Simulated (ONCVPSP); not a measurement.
Pseudopotential generation for palladium (Pd): ONCV, LDA (Perdew-Wang 92), fully relativistic.

palladium, optimised norm-conserving Vanderbilt (ONCV), made with ONCVPSP 4.0.1 (LDA (Perdew-Wang 92), fully relativistic). Core [Ar] 3d10, reference 4s2 4p6 4d10. Waves: 4s: rc 1.65 bohr, ncon 4, nbas 7, qcut 7.3 1/bohr, 2 projectors, debl 1.5 Ha; 4p: rc 1.60 bohr, ncon 5, nbas 10, qcut 9 1/bohr, 2 projectors, debl 0.4 Ha; 4d: rc 1.60 bohr, ncon 4, nbas 8, qcut 11.7 1/bohr, 2 projectors, debl 1.8 Ha. Local part: polynomial inside 1.25 bohr (lpopt 1, dvloc0 0 Ha). Core correction: polynomial model core, fcfact 0.2.

Open shells are filled in proportion to 2j + 1.

In the s channel the program set the typed energies aside and used -3.138, 0.250 Ha. In the p channel the program set the typed energies aside and used -1.835, 0.250 Ha (j = l + 1/2; the other j can differ).

All-electron outer shells of the reference configuration (LDA (PZ), scalar-relativistic, ld1.x):

```json
{"shell": "4s", "level (eV)": "-85.44", "outermost node (bohr)": "0.45", "outermost maximum (bohr)": "0.85"}
{"shell": "4p", "level (eV)": "-51.36", "outermost node (bohr)": "0.46", "outermost maximum (bohr)": "0.91"}
{"shell": "4d", "level (eV)": "-4.31", "outermost node (bohr)": "0.45", "outermost maximum (bohr)": "1.10"}
```

**Question.** Estimate the cutoffs (Ha) at which the residual kinetic energy of the hardest occupied pseudo-wave falls to 1 and 0.1 mHa per electron.

**Answer.** 34 Ha and 42 Ha.

**Question.** Does the potential have ghost states?

**Answer.** No bound ghost flagged; no localised positive-energy state flagged.

**Question.** Which valence shell sets the plane-wave cutoff?

**Answer.** 4d: 34 Ha for 1 mHa per electron, against 19 Ha for 4s.

Its largest configuration-test error is -25 meV (4s2 4p5 4d10). 1 of 4 tests not solved or not reliable.

Cost: the ONCVPSP run behind this needed 7.8 s of wall time on one thread (processor not recorded).
